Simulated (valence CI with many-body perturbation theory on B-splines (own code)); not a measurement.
Energy levels of Fl⁶⁴⁺

Method: valence CI with perturbative core correlation (CI+MBPT): four valence electrons over a frozen Dirac-Fock core [Kr] 4d10, a basis of 8 s, 8 p, 9 d, 9 f, 6 g, 3 h, 2 i functions for each j, with the one-electron correlation potential Σ1 (screened to all orders), the two-electron term Σ2, the three-electron term Σ3, Breit, model QED; selected single and double excitations, second order for the rest, scaled by the run's own slope (own B-spline code, finite nucleus).

The last digits are not significant, and no measured levels were compared; by estimate large intervals hold to a few tenths of a per cent, small ones and those within an open d or f shell to about a per cent. Only levels of the ground parity were solved; by the run's estimate the other parity begins above the list, which can be wrong where configurations are misplaced. The start configuration was taken from a lighter ion of the sequence.

Levels 46 to 62 of 62, with energies above the lowest level, (4f5/2^4) J=4. "Leading %" is the weight of the configuration and term that name the level; weights of strongly mixed levels are sums over their largest components and can fall short. In the jj column 3d3/2^4 stands for four electrons in 3d with j = 3/2. Lifetimes count E1, E2, E3, M1 and M2 decay at the calculated energies, and are blank where another channel may lead or the interval is too uncertain; long ones can be off by a factor of two.

| No. | Configuration | Term | J | E (eV) | Leading % | g | Lifetime | Leading jj |
| --- | --- | --- | --- | --- | --- | --- | --- | --- |
| 46 | 4f4 | 5D | 2 | 112.87 | 56 | 1.290 | 600 ns | 4f5/2^2 4f7/2^2 (97 %) |
| 47 | 4f4 | 3H | 5 | 113.59 | 31 | 1.104 | 1.31 μs | 4f5/2^2 4f7/2^2 (94 %) |
| 48 | 4f4 | 3F | 3 | 113.78 | 46 | 1.077 | 1.05 μs | 4f5/2^2 4f7/2^2 (96 %) |
| 49 | 4f4 | 3G | 4 | 113.82 | 50 | 0.979 | 1.60 μs | 4f5/2^2 4f7/2^2 (99 %) |
| 50 | 4f4 | 1L | 8 | 114.55 | 54 | 1.040 |  | 4f5/2^2 4f7/2^2 (100 %) |
| 51 | 4f4 | 3G | 3 | 114.80 | 34 | 1.038 |  | 4f5/2^2 4f7/2^2 (97 %) |
| 52 | 4f4 | 5D | 0 | 116.58 | 58 |  | 402 ns | 4f5/2^2 4f7/2^2 (98 %) |
| 53 | 4f4 | 3K | 7 | 116.61 | 53 | 1.061 |  | 4f5/2^2 4f7/2^2 (100 %) |
| 54 | 4f4 | 3H | 5 | 120.26 | 40 | 0.991 | 1.43 μs | 4f5/2^2 4f7/2^2 (96 %) |
| 55 | 4f4 | 1I | 6 | 121.01 | 50 | 1.021 |  | 4f5/2^2 4f7/2^2 (98 %) |
| 56 | 4f4 | 3G | 3 | 121.30 | 43 | 0.998 | 883 ns | 4f5/2^2 4f7/2^2 (97 %) |
| 57 | 4f4 | 3G | 4 | 122.46 | 29 | 1.033 |  | 4f5/2^2 4f7/2^2 (97 %) |
| 58 | 4f4 | 3P | 2 | 122.67 | 32 | 1.089 |  | 4f5/2^2 4f7/2^2 (96 %) |
| 59 | 4f4 | 3P | 1 | 125.22 | 44 | 1.063 | 793 ns | 4f5/2^2 4f7/2^2 (96 %) |
| 60 | 4f4 | 3H | 4 | 130.30 | 48 | 0.955 | 856 ns | 4f5/2^2 4f7/2^2 (94 %) |
| 61 | 4f4 | 3F | 2 | 132.17 | 55 | 0.982 | 633 ns | 4f5/2^2 4f7/2^2 (95 %) |
| 62 | 4f4 | 3H | 6 | 134.10 | 68 | 1.125 |  | 4f5/2^2 4f7/2^2 (96 %) |

Where two levels of one J and parity lie close, their mixing, g and order are uncertain.

Timing: the calculation behind this took 3.7 min of wall time on one thread of Intel Xeon at 2.3 GHz. The host was shared with other jobs.
